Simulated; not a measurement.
Ionisation ladder of argon, from Ar VII to Ar XVI. Each ion is in the ground configuration listed by NIST, and IE = E(next ion) - E(this ion). Method: Dirac Kohn-Sham, BLYP, spin-unpolarised, spherical densities, point nucleus; open shells fill j = l - 1/2 first; computed with a radial shooting solver on a logarithmic mesh with Libxc functionals.

species  configuration  E (hartree)  IE, Delta-SCF (eV)  <r> HOMO (bohr)  IE, NIST (eV)       kind  error (eV)
Ar VII        [Ne] 3s2   -518.10172              125.30             1.19          124.4  semi-emp.        +0.9
Ar VIII       [Ne] 3s1   -513.49697              143.98             1.15         143.46  semi-emp.        +0.5
Ar IX             [Ne]   -508.20597              423.93            0.370          422.6  semi-emp.        +1.3
Ar X      [He] 2s2 2p5   -492.62670              484.32            0.359          479.8  semi-emp.        +4.6
Ar XI     [He] 2s2 2p4   -474.82839              547.38            0.348            540  semi-emp.        +7.0
Ar XII    [He] 2s2 2p3   -454.71247              612.98            0.338          619.0  semi-emp.        -6.0
Ar XIII   [He] 2s2 2p2   -432.18598              684.04            0.327          685.5  semi-emp.        -1.5
Ar XIV    [He] 2s2 2p1   -407.04781              754.29            0.319          755.1  semi-emp.        -0.8
Ar XV         [He] 2s2   -379.32807              857.21            0.362          855.5  semi-emp.        +1.7
Ar XVI        [He] 2s1   -347.82602              915.88            0.357         918.38     theory        -2.5

Reference values: NIST Atomic Spectra Database (exp. = measured, semi-emp. = semi-empirical, theory = theoretical value adopted there). Errors are taken from the NIST values before rounding. The ionisation energy per charge of the ion left behind rises most, in proportion, at Ar IX ([Ne]), from 17.997 to 47.104 eV. Against the entries that are not theoretical the mean signed error is +0.3 % and the largest +1.3 %. Spin polarisation and multiplet splitting are left out, so open shells lie too high by an amount that depends on their filling.

Beside tabulated values, note that spin-unpolarised runs miss the spin-polarisation part of the exchange energy of open shells.

Time and hardware: 11 timed runs behind this took 0.05 to 6 s of wall time each (median 0.09 s), on one thread (processor not recorded).
